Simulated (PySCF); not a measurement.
Cu (SMILES [Cu+]), charge +1, singlet; HF/cc-pVDZ (PySCF).

Starting point, a job that works:

The PySCF input:
```python
from pyscf import gto, scf

mol = gto.M(
    atom='''
Cu    0.000000    0.000000    0.000000
''',
    basis='cc-pvdz',
    charge=1,
    spin=0,
    verbose=4,
)

mf = scf.RHF(mol)
mf.kernel()
```

It converges to -1638.72590 Eh.

Edit:
```diff
 ''',
-    basis='cc-pvdz',
+    basis='6-311g**',
     charge=1,
```

Question: What does the program do after this edit?

Answer: 6-311G** has no functions for one of the elements. The program stops before any SCF cycle: `pyscf.lib.exceptions.BasisNotFoundError: Basis set not found for Cu in 6-311g**`.

Edit:
```diff
 mf = scf.RHF(mol)
-mf.kernel()
+mf.kernel
+print('E =', mf.e_tot)
```

Question: What happens when this is run?

Answer: mf.kernel was named but not called. No SCF is run; the script ends without an error and prints an energy of 0.

Edit:
```diff
 ''',
-    basis='cc-pvdz',
+    basis='ccc-pvdz',
     charge=1,
```

Question: What happens when this is run?

Answer: The basis name is misspelt as ccc-pvdz. The program stops before any SCF cycle: `pyscf.lib.exceptions.BasisNotFoundError: ccc-pvdz`.

Edit:
```diff
     charge=1,
-    spin=0,
+    spin=1,
 )
```

Question: What does the program do after this edit?

Answer: spin was given the multiplicity 2S+1, but PySCF reads 2S. The program stops before any SCF cycle: `RuntimeError: Electron number 28 and spin 1 are not consistent`.
